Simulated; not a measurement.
All-electron atom: the rutherfordium ion Rf2+ in [Rn] 5f14 7s2. Calculated with a radial shooting solver on a logarithmic mesh with Libxc functionals: non-relativistic Kohn-Sham, TPSS, spin-polarised, spherical densities, point nucleus; meta-GGA in the generalised Kohn-Sham scheme; relativity is left out, which matters for an element this heavy.

Normalised radial functions P(r) = r R(r), r in bohr:

r	5f	6p	7s
0.002349	0.0000	0.0057	0.0293
0.003235	0.0000	0.0103	0.0365
0.004419	0.0000	0.0180	0.0433
0.006086	0.0000	0.0312	0.0482
0.008314	0.0001	0.0516	0.0481
0.01145	0.0004	0.0823	0.0388
0.01564	0.0014	0.1210	0.0167
0.02154	0.0043	0.1613	-0.0195
0.02967	0.0127	0.1797	-0.0596
0.04053	0.0341	0.1411	-0.0787
0.05581	0.0861	0.0150	-0.0469
0.07625	0.1895	-0.1594	0.0365
0.105	0.3642	-0.2476	0.1076
0.1446	0.5646	-0.0785	0.0564
0.1975	0.6402	0.2459	-0.0955
0.272	0.3917	0.3064	-0.1359
0.3717	-0.2060	-0.1169	0.0590
0.5118	-0.8830	-0.5008	0.2135
0.7048	-1.1759	-0.1680	0.0094
0.9629	-0.9935	0.5648	-0.2962
1.326	-0.6020	0.9606	-0.2596
1.812	-0.2735	0.7716	0.1523
2.495	-0.0843	0.3557	0.5694
3.408	-0.0175	0.0990	0.6377
4.694	-0.0019	0.0132	0.3676
6.464	-0.0001	0.0007	0.1076
8.831	0.0000	0.0000	0.0143

5f: eigenvalue -49.751 eV, 1 radial node at r = 0.338 bohr, <r> = 0.878 bohr, 90 % of the charge inside 1.36 bohr. 6p: eigenvalue -49.390 eV, 4 radial nodes at r = 0.0574, 0.156, 0.347, 0.759 bohr, <r> = 1.54 bohr, 90 % of the charge inside 2.21 bohr. 7s: eigenvalue -17.194 eV, 6 radial nodes at r = 0.0184, 0.0674, 0.164, 0.345, 0.711, 1.64 bohr, <r> = 3.34 bohr, 90 % of the charge inside 4.70 bohr.

Run time: the run behind this took 0.25 s of wall time on one thread (processor not recorded).
